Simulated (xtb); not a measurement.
The aim was a calculation of C₃H₉Ga, singlet, geometry from GFN2-xTB (such geometries of metal compounds can be far from the true shape), atoms displaced at random by about 0.06 Å a coordinate with xtb with GFN2-xTB.

Here is a job for xtb.
```
$ xtb mol.xyz --gfn 2 --chrg 0 --uhf 0 --opt --alpb df --json

# file mol.xyz
13

Ga    -0.00867444     0.03293111    -0.08564160
C     -1.48012101    -1.51350348    -0.17870659
H     -1.60423599    -1.83970645    -1.12753674
H     -2.45796934    -1.06188653     0.27867425
H     -1.24558875    -2.26834091     0.48553887
C     -0.21551826     1.65211840    -1.07757670
H      0.73715864     1.82419393    -1.75829557
H     -0.34585955     2.63971198    -0.43095462
H     -1.11625182     1.74287192    -1.74986720
C      1.67473295    -0.36303668     1.15660079
H      2.25774223     0.70437502     1.26570938
H      2.23350318    -1.20047980     0.93309988
H      1.19529054    -0.50234298     2.28416660
```

It wrote (shortened):

```
   ID    Z sym.   atoms
    1   31 Ga     1
    2    6 C      2, 6, 10
    3    1 H      3-5, 7-9, 11-13

           -------------------------------------------------
          |                Calculation Setup                |
           -------------------------------------------------

########################################################################
[ERROR] Program stopped due to fatal error
-2- Could not setup defaults
-1- solv_model_loadInternalParam: solvent: 'df' is not parametrized
########################################################################
```

**Question.** What went wrong, and how is it mended?

**Answer.** The solvent name is misspelt. The program stops before any SCF cycle: `-1- solv_model_loadInternalParam: solvent: 'df' is not parametrized`. Mend: a solvent from the ALPB list, or none as in the mended run.
```diff
-$ xtb mol.xyz --gfn 2 --chrg 0 --uhf 0 --opt --alpb df --json
+$ xtb mol.xyz --gfn 2 --chrg 0 --uhf 0 --opt --json
```
The mended run converges to -12.15444 Eh.
